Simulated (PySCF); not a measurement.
From a computed spectrum to the compound

A species of 5 atoms with charge 1 has these harmonic modes (PBE0, small Gaussian bases with core potentials, PySCF 2.14.0):

| cm⁻¹ | km/mol | symmetry |
| --- | --- | --- |
| 55 | 7.0 | a1 |
| 126 | 0.0 | a2 |
| 128 | 1.1 | b2 |
| 130 | 9.2 | b1 |
| 184 | 7.5 | a1 |
| 450 | 219.9 | b2 |
| 452 | 56.8 | a1 |
| 2054 | 1216.5 | b2 |
| 2082 | 391.8 | a1 |

**Question.** Which species is it, and in which structure?

**Answer.** [La(NC)2]+ (singlet):
```xyz
5

La    0.0000    0.0000   -0.4362
N     1.8304    0.0000    0.8312
C     2.7845    0.0000    1.5546
N    -1.8304    0.0000    0.8312
C    -2.7845    0.0000    1.5546
```
Ideal gas at 298.15 K and 1 bar: S = 357.6 J/(mol K), Cp = 84.9 J/(mol K), H − H(0 K) = 20.4 kJ/mol (rigid rotor, harmonic modes, spin degeneracy alone; the modes under 60 cm⁻¹ make these uncertain). 
 This is one of several that fit.

Time and hardware: the PySCF run behind this (5 atoms in its input) took 31 s (wall time) on 2 threads of Arm Neoverse V1. The host was shared, so the time is rough.
